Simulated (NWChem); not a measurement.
C₂H₁₀BP; SMILES of its parts CBC.P

```xyz
14

B      0.4232    -0.5635     0.0000
H      1.6485    -0.4117     0.0000
C     -0.1508    -1.1947     1.3751
H      0.1769    -2.2477     1.4266
H      0.2193    -0.7120     2.2955
H     -1.2538    -1.2121     1.4255
C     -0.1508    -1.1947    -1.3751
H      0.1769    -2.2477    -1.4266
H     -1.2538    -1.2121    -1.4255
H      0.2193    -0.7120    -2.2955
P     -0.0475     1.3672     0.0000
H      0.4304     2.1450    -1.0840
H     -1.4062     1.7844     0.0000
H      0.4304     2.1450     1.0840
```
Atoms are numbered in this order, from 1.

Results from NWChem. Pople sets run with spherical d functions. Geometry: optimised at PBE0/def2-SVP. No frequency run checked for a minimum. GIAO values for the isolated, static molecule; σ is the absolute isotropic shielding, δ = σ(reference) − σ with the isolated reference molecule computed at the same levels (11B: boron trifluoride, 13C: tetramethylsilane, 1H: tetramethylsilane, 31P: phosphine).

For level B3LYP/6-31G*:

- δ B1 (ppm) = -30.2
- δ H4 (rotor mean) (ppm) = 0.18
- δ P11 (ppm) = 103.5
- δ H12 (rotor mean) (ppm) = 3.72

Task: Estimate the same quantities for level LDA (Slater exchange, VWN5)/pcSseg-1.

Result: 
| Quantity | Result |
|---|---|
| δ B1 (ppm) | -40.1 |
| δ H4 (rotor mean) (ppm) | 0.05 |
| δ P11 (ppm) | 127.3 |
| δ H12 (rotor mean) (ppm) | 3.87 |
